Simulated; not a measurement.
These are the eigenvalues of the occupied orbitals of an atom or ion with whole-number occupations (hartree). Method: non-relativistic Kohn-Sham, RPBE, spin-polarised, spherical densities, point nucleus; computed with a radial shooting solver on a logarithmic mesh with Libxc functionals.

orbital  eigenvalue
1s        -4667.907
2s        -828.3624
2p        -804.5013
3s        -216.5666
3p        -204.6003
3d        -182.2544
4s        -57.89304
4p        -52.14388
4d        -41.36857
4f        -26.25801
5s        -12.94123
5p        -10.55448
5d         -6.29066
6s         -1.96453
6p         -1.30336
5f         -1.15944
7s         -0.35115

Which element is it, and in what charge state? The configuration may be excited. Open shells, if any, are filled with parallel spins first.

Answer. Z = 103, lawrencium, charge +1: Lr+ in [Rn] 5f14 7s2. The list shows which subshells hold electrons but not how many an open one holds; the 1s level, -4667.9 hartree, gives Z - s = 96.6 by -(Z - s)^2/2, which with screening narrows Z to a few neighbours, and the depths of the outer levels then fix element, charge and occupations together.

The calculation behind this took 0.34 s (wall time) on one thread (processor not recorded).
